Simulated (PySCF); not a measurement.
B(Me)(Et)(OH) (C₃H₉BO), SMILES C(C)B(O)C.

Coordinates come from a B3LYP-D3(BJ)/def2-SVP optimisation. Other conformers were not sampled.

Two levels are set side by side: TDDFT-PBE/def2-SVPD (PySCF) and TDDFT-CAM-B3LYP/def2-SVPD (PySCF). Vertical, same geometry. The lowest singlet is HOMO→LUMO 91 % with PBE and HOMO→LUMO+1 50 %, HOMO→LUMO+2 38 % with the other functional; states are paired by order. Differences are taken from unrounded values.

```tsv
quantity	TDDFT-CAM-B3LYP	TDDFT-PBE	TDDFT-PBE minus TDDFT-CAM-B3LYP
lowest singlet excitation (eV)	6.99	6.22	-0.77
lowest triplet excitation (TDA) (eV)	6.50	5.89	-0.61
```

A lower first singlet is the usual sign of a functional without exact exchange. Differences between two approximate levels are no errors against the true value.

Rough cost on one machine, each run with all the roots and properties that it gave: TDDFT-CAM-B3LYP against TDDFT-PBE about 8 times.
